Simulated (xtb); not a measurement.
C$_{4}$H$_{9}$NaO, singlet, geometry from GFN2-xTB (such geometries of metal compounds can be far from the true shape).

Input for xtb:
```
$ xtb mol.xyz --gfn 1 --alpb acetonitrile --json

# file mol.xyz
15

Na     1.41416953     1.64452484     0.99121953
O      0.00638526     0.48438095     0.82645381
C     -0.34210795    -0.36358128    -0.18034111
C      0.75261015    -1.42345878    -0.42643827
C     -1.65128625    -1.09921080     0.19043998
C     -0.57667651     0.39883633    -1.50187583
H      0.46412264    -2.11615523    -1.21272031
H      0.92429880    -1.97817725     0.49249473
H      1.68367264    -0.92366625    -0.71262686
H     -1.49879107    -1.65142879     1.11299942
H     -1.95379042    -1.78388005    -0.59743711
H     -2.43541732    -0.36628070     0.35593475
H      0.34667865     0.90926824    -1.79481754
H     -1.35327420     1.14432514    -1.35006294
H     -0.87968312    -0.27433875    -2.29951818
```

What does this run give for the dipole moment, HOMO-LUMO gap, partial charges in atom order, total energy?


| Quantity | Value |
|---|---|
| dipole moment | 7.30 D |
| HOMO-LUMO gap | 4.93 eV |
| partial charges in atom order | Na1 0.71, O2 -0.80, C3 0.27, C4 -0.12, C5 -0.12, C6 -0.12, H7 0.02, H8 0.03, H9 0.03, H10 0.02, H11 0.01, H12 0.02, H13 0.03, H14 0.03, H15 0.02 |
| total energy | -18.3749 Eh |
